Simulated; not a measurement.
Numerical settings for the fermium ion Fm3+, [Rn] 5f11. Method: Dirac Kohn-Sham, LDA (Slater exchange, Perdew-Wang correlation), spin-unpolarised, spherical densities, finite nucleus; open shells fill j = l - 1/2 first; Fermi nuclear charge, rms radius 5.89 fm (estimated from 0.836 A^(1/3) + 0.57 fm); computed with a radial shooting solver on a logarithmic mesh with Libxc functionals. The defaults (mesh step 0.008 in ln r, mesh end at 40 bohr or more with all orbitals vanishing there, Anderson mixing 0.5 over 9 steps, residual threshold near 1e-9 with the energy settled to 1e-9 hartree or 1e-11 of itself, here a cap of 76 iterations) give E = -34862.660 hartree and 5f7/2 at -33.734 eV in 15 iterations. Run on one thread of a shared host, so times are rough (Arm Neoverse N1): 0.26 s of CPU time, 0.26 s wall, 15 iterations on 2259 mesh points. Changes against that run (0 stands for a change within the tolerance of the run):

| setting | iterations | converged | E (mhartree) | e(5f7/2) (meV) | CPU (s) |
|---|---|---|---|---|---|
| mesh step in ln r 0.2 | 4 | no | diverged | - | 0.01 |
| mesh step in ln r 0.12 | 4 | no | diverged | - | 0.02 |
| mesh step in ln r 0.03 | 15 | yes | +0.0359 | -0.00511 | 0.09 |
| mesh end (bohr) 3 | 15 | yes | +496 | +5.02e+03 | 0.22 |
| mesh end (bohr) 5 | 15 | yes | +1.59 | +54 | 0.24 |
| residual threshold 1e-05 | 13 | yes | 0 | -0.0453 | 0.24 |
| residual threshold 0.01 | 9 | yes | +0.00877 | -48.7 | 0.19 |
| mixing 0.05 | 21 | yes | 0 | 0 | 0.34 |
| linear mixing, mixing 0.8 | 76 | no | +2.72e+04 | +2.11e+04 | 1.8 |
| linear mixing, mixing 0.5 | 30 | yes | 0 | 0 | 0.39 |
| mixing history 3 | 19 | yes | 0 | 0 | 0.28 |
| iteration cap 2 | 2 | no | +8.23e+03 | -4.07e+04 | 0.05 |

Settings that end as converged yet miss the energy by more than 1 mhartree: mesh end (bohr) 3 (+0.496 hartree); mesh end (bohr) 5 (+0.00159 hartree). A mesh that ends early acts as a hard wall.
